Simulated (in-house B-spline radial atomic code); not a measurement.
**Removing one electron from Lv4+**

Closed shell [Rn] 5f14 6d10 7s2. Computed with an all-electron radial atomic-structure program (B-spline basis): Koopmans values of Dirac-Hartree-Fock plus a diagonal self-energy, in second order or with its direct term screened (direct RPA, with the hole-particle interaction, or full time-dependent Hartree-Fock), linearised in energy; no-pair Dirac-Coulomb Hamiltonian, finite nucleus. Shifts add to the Koopmans value (the ΔSCF shift is orbital relaxation alone); the final value takes TDHF screening with Breit and QED.

The configuration is carried over from the isoelectronic series.

Command:
```bash
python run_mb.py task.json out
```
Settings (nuclear radius in fm, box in bohr, cutoff in hartree):
```
basis_form          2
Z                   116
core_configuration  [Rn] 5f14 6d10 7s2
rms_radius          6.12259
mass_number         293
speed_of_light      137.036
box_radius          12.128
lmax                7
intervals           61
virtual_cutoff      53824.0
```

Cost of the run: 3.3 min on 1 thread of Arm Neoverse N1, on a shared host.

Energies in eV:

```csv
subshell,Koopmans,ΔSCF shift,second order,direct RPA,hole-particle,TDHF,Breit + QED,final
7s1/2,61.27,-0.479,?,?,?,?,?,?
6d5/2,68.63,-1.135,0.186,0.395,0.208,0.260,0.046,68.94
```

What does the self-energy do to 7s1/2?

It shifts the removal energy by 2.114 eV in second order, 1.067 with direct RPA, 1.121 with the hole-particle term and 1.251 with TDHF screening (quasi-particle weight 0.975); Breit and QED add -0.216 eV. The final value is 62.30 eV.
